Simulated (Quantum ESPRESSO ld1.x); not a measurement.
Q: U3+, configuration [Rn] 5f2 7p1 (not the ground configuration). All-electron calculation, Dirac Kohn-Sham, LDA (Slater exchange, Perdew-Zunger correlation), spin-unpolarised, spherical densities, point nucleus; open shells are shared between the two j in proportion to 2j + 1. Program: ld1.x of Quantum ESPRESSO 7.5. Some entries of the table are withheld. Estimate them.

orbital      occ.  eigenvalue (eV)  <r> (bohr)  r(max) (bohr)
1s1/2           2      -115780.457     0.01364         0.0081
2s1/2           2       -21649.113     0.05652          0.049
2p1/2           2       -20876.886     0.04577          0.035
2p3/2           4       -17051.075     0.05601          0.044
3s1/2           2              (1)      0.1472          0.137
3p1/2           2        -5136.925      0.1383            (2)
3p3/2           4        -4255.515      0.1567            (3)
3d3/2           4        -3700.235      0.1351          0.112
3d5/2           6        -3521.388      0.1405          0.116
4s1/2           2        -1420.415      0.3201          0.305
4p1/2           2        -1262.676         (4)            (5)
4p3/2           4        -1032.599         (6)            (7)
4d3/2           4         -781.376      0.3518          0.323
4d5/2           6         -739.079      0.3628          0.334
4f5/2           6         -408.658      0.3521          0.284
4f7/2           8         -397.636      0.3575          0.287
5s1/2           2         -339.932      0.6669          0.633
5p1/2           2         -278.600         (8)          0.653
5p3/2           4         -223.723         (9)          0.725
5d3/2           4         -133.994      0.8651          0.785
5d5/2           6         -125.828      0.8929          0.804
6s1/2           2          -76.647       1.446           1.34
6p1/2           2          -58.286       1.596           1.45
6p3/2           4          -48.400       1.798           1.64
5f5/2    0.857143          -32.814       1.327           1.04
5f7/2     1.14286          -31.846       1.354           1.06
7p1/2    0.333333          -19.839       3.604           3.37
7p3/2    0.666667          -17.851       3.951           3.74

A: 
(1) 3s1/2 eigenvalue (eV): -5487.597
(2) 3p1/2 r(max) (bohr): 0.127
(3) 3p3/2 r(max) (bohr): 0.144
(4) 4p1/2 <r> (bohr): 0.3184
(5) 4p1/2 r(max) (bohr): 0.301
(6) 4p3/2 <r> (bohr): 0.3551
(7) 4p3/2 r(max) (bohr): 0.336
(8) 5p1/2 <r> (bohr): 0.6938
(9) 5p3/2 <r> (bohr): 0.7730

Time and hardware: the run behind this needed 1.3 s of wall time on one thread (processor not recorded).
